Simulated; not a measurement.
A set of 12 reactions (group exchange), with CCSD(T)/CBS values in kJ/mol:

```csv
reaction,ΔE
`C[BH][GeH2][SiH3]` + `OCS` → `[SiH3][GeH2][CH2]S` + `CBO`,-224.3
`O[Si]([SiH3])(Cl)Br` + CH₄ → `C[Si](O)([SiH3])Cl` + HBr,103.0
`[SiH3]O[Si](Cl)(Cl)Cl` + `C#N` → `N#C[Si](Cl)(Cl)Cl` + `O[SiH3]`,106.4
`[AlH2][O]C[SiH2][SiH3]` + `CO[SiH2]N` → `N[SiH2]OC[SiH3]` + `[AlH2][O]C[SiH3]`,21.0
`CC[SiH2]N` + `N[Si](O)(F)F` → `N[SiH2][Si](N)(F)F` + `CCO`,213.9
`[SH][Ge]([Cl])([Cl])[Cl]` + `C#N` → `N#[C][Ge]([Cl])([Cl])[Cl]` + H₂S,49.9
`C[Te]B(O)O` + `BC` → `CB[Te]C` + `OBO`,-48.5
`CCB(O)BCl` + `C=C=C(C)S` → `C=C=C(C)BCl` + `CCB(O)S`,-183.1
`Cl[BH][SbH2]` + `CCl` → `ClBCCl` + `[SbH3]`,6.3
`CO/C(F)=[CH]/[AlH2]` + `CC(=N)F` → `N=[C](F)[AlH2]` + `C/C=C(\F)OC`,50.6
`C=[CH][SnH2][CH3]` + `BCOCO` → `B[CH2][SnH2][CH3]` + `C=COCO`,-64.9
`O[Si]([SiH3])(Cl)Br` + `C[AsH][SiH3]` → `[SiH3]C[AsH][SiH3]` + `O[SiH](Cl)Br`,0.0
```

Gas-phase electronic energies from the program, PBE0-D4/def2-TZVP geometries. CBS: MP2 limit from def2 TZ/QZ plus the TZ coupled-cluster correction, frozen cores. This one scheme is used for every species. Double bonds are as drawn, so ΔE can hold a change between cis and trans. DFT in def2-TZVPP. B3LYP here is the variant with VWN-RPA as its local correlation; programs differ in this. Elements past krypton have def2 core potentials. For As, Br, Ge, Sb, Sn, Te outer-core shells are correlated without core-valence functions, which leaves a few kJ/mol of doubt a bond. Scalar relativity is left out up to krypton. Each species was taken in one conformer, which may not be the lowest.

(1) Give the mean, mean absolute and largest difference (level minus CCSD(T)/CBS, kJ/mol) for: PBE-D4, r2SCAN-D4, PBE0-D4, ωB97X-V, B2PLYP, PBE0, B3LYP, HF/def2-TZVPP, SCS-MP2/def2-TZVPP, CCSD(T)/def2-TZVPP, MP2/def2-QZVPP, SCS-MP2/def2-QZVPP, HF/CBS(def2), CCSD/CBS(def2). (Best estimate.)

The largest T1 diagnostic in the set is 0.015, for `Cl[BH][SbH2]` (customary mark 0.02).

CCSD(T)/CBS is a level of theory with its own doubt, and the functionals carry their triple-zeta basis error, so these figures describe this set and don't rank the functionals.

Results:

(1) The calculation gave: 
| level | mean | mean absolute | largest |
| --- | --- | --- | --- |
| PBE-D4 | -1.5 | 9.5 | -31.7 |
| r2SCAN-D4 | -0.1 | 5.9 | 13.4 |
| PBE0-D4 | -0.1 | 6.7 | -18.9 |
| ωB97X-V | -0.1 | 4.3 | -13.3 |
| B2PLYP | -1.3 | 2.5 | -5.3 |
| PBE0 | -0.4 | 6.9 | -18.4 |
| B3LYP | -0.8 | 4.3 | -14.1 |
| HF/def2-TZVPP | 3.0 | 8.7 | 19.6 |
| SCS-MP2/def2-TZVPP | -2.1 | 4.7 | -8.5 |
| CCSD(T)/def2-TZVPP | -2.0 | 2.6 | -8.2 |
| MP2/def2-QZVPP | -1.3 | 5.5 | 13.0 |
| SCS-MP2/def2-QZVPP | -1.0 | 3.8 | 7.2 |
| HF/CBS(def2) | 3.2 | 8.8 | 19.0 |
| CCSD/CBS(def2) | 0.9 | 1.3 | 3.8 |

Wall-clock times of runs on species here (2 to 14 atoms): PBE-D4/def2-TZVPP single point (46 runs), 0.2 to 11 s each on 2 to 4 threads, plus one NVIDIA H100 GPU for 2 of the runs; wB97X-V/def2-TZVPP single point (46 runs), 0.45 to 22 s each on 2 to 4 threads, plus one NVIDIA H100 GPU for 2 of the runs; MP2/def2-QZVPP single point (37 runs), 3.2 to 58 s each on 2 to 4 threads, plus one NVIDIA H100 GPU for 2 of the runs; CCSD(T)/def2-TZVPP single point (46 runs), 0.3 s to 17 min each on 2 to 4 threads, plus one NVIDIA H100 GPU for 3 of the runs. They ran on various AMD EPYC, Arm Neoverse and Intel Xeon processors (where recorded). Some hosts and some GPUs were shared with other jobs. The program was a development build.
